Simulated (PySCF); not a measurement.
Constitutional and geometric isomers with formula C2H6BN. Isolated molecules, 0 K electronic values unless said otherwise. One relaxed conformer stands for each flexible species; it need not be the lowest. Strings in code marks are SMILES.

The four lowest singlet excitations (Tamm–Dancoff). Level of theory: B3LYP-D3(BJ)/def2-TZVP run with PySCF. B3LYP has the VWN-RPA correlation part, as in Gaussian. Excitations are Tamm–Dancoff values on a coarser integration grid. The basis has no diffuse functions, so Rydberg states are missing or too high.

```
state  energy (eV)  wavelength (nm)  oscillator strength
-----  -----------  ---------------  -------------------
S1            4.95              251                0.386
S2            5.59              222                0.000
S3            5.73              216                0.000
S4            5.97              208                0.004
```

Task: Say which member gives these states.
(A) `B/C=C\N`
(B) `[H]/B=C/NC`
(C) `C=NBC`
(D) `B/C=C/N`

Result: A, `B/C=C\N`
